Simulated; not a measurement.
Someone meant to run HF/STO-3G on Cl (SMILES [Cl-]), charge -1, singlet (a gas-phase anion, which may not be bound at this level).

The input:
Input:
```yaml
crystal:
  periodic: [true, true, true]
  atoms:
    - {symbol: Cl, position_ang: [0.00000000, 0.00000000, 0.00000000]}
basis:
  gaussian:
    orbitals: STO-3G
hamiltonian:
  xc: hf
total_charge: -1
```

It wrote (shortened):

```
Error: YAML parse error: error: line 2 column 3: crystal: missing field `lattice` (a structure is typed as `lattice` and `atoms`, a molecule's as `atoms` in Å alone, or read from a run's directory, `checkpoint`)
 --> <input>:2:3
  |
1 | crystal:
2 |   periodic: [true, true, true]
  |   ^ crystal: missing field `lattice` (a structure is typed as `lattice` and `atoms`, a molecule's as `atoms` in Å alone, or read from a run's directory, `checkpoint`)
3 |   atoms:
4 |     - {symbol: Cl, position_ang: [0.00000000, 0.00000000, 0.0000000…
  |
```

Task: Why isn't this the intended calculation, and what should change?

Result: periodic was left true beside a Gaussian basis. The program stops before any SCF cycle: `Error: YAML parse error: error: line 2 column 3: crystal: missing field 'lattice' (a structure is typed as 'lattice' and 'atoms', a molecule's as 'atoms' in Å alone, or read from a run's directory, 'checkpoint')`. Mend: periodic: [false, false, false].
```diff
 crystal:
-  periodic: [true, true, true]
+  periodic: [false, false, false]
   atoms:
```
The mended run converges to -454.48042 Eh.
